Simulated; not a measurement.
Input (wB97M-V/def2-TZVPD):

Input:
```yaml
crystal:
  periodic: [false, false, false]
  atoms:
    - {symbol: O, position_ang: [-1.43584932, 0.23764025, 0.24271083]}
    - {symbol: Si, position_ang: [-0.01479057, -0.17249850, -0.24749786]}
    - {symbol: O, position_ang: [1.46173281, 0.06423212, 0.19041042]}
basis:
  gaussian:
    orbitals: def2-TZVPD
hamiltonian:
  xc: {name: wB97M-V}
total_charge: -1
magnetization: {spin_polarized: true, initial_magnetization: 1}
output: {forces: true}
```

End of the output:

```
integrals: 0.05 GiB planned
652 factors; their error is unknown
integrals: 0.08 GiB planned
174 factors; integrals over basis functions are off by at most 3.5e-5 eV
mean field: 0.65 GiB planned
mean field evaluation 1: about -11972.5046 eV, gradient 2.0e1 eV
mean field evaluation 2: about -11971.3616 eV, gradient 3.0e1 eV
mean field evaluation 4: about -11974.3274 eV, gradient 6.1e-1 eV
mean field evaluation 8: about -11974.3376 eV, gradient 3.3e-2 eV
mean field evaluation 16: about -11974.3483 eV, gradient 2.1e-4 eV
mean field -11974.34829205 eV, -440.0491832282 hartree, gradient 1.1e-5 eV, S^2 0.753514; 0 other end points of the search recorded, 0 dependent functions left out
the calculation of the forces begins
reference -11974.34833326 eV, -440.0491847425 hartree; 16, 15 occupied and 107, 108 virtual orbitals, 652 factors
Total energy: -11974.34833326 eV, -440.0491847425 hartree
Atom 0 at    -1.435849     0.237640     0.242711 Å, force     0.206711    -0.115986    -0.151797 eV/Å
Atom 1 at    -0.014791    -0.172498    -0.247498 Å, force     0.017678     0.206172     0.295812 eV/Å
Atom 2 at     1.461733     0.064232     0.190410 Å, force    -0.224389    -0.090186    -0.144015 eV/Å
Dipole moment:    -0.010891    -0.127018    -0.182243 e Å
```
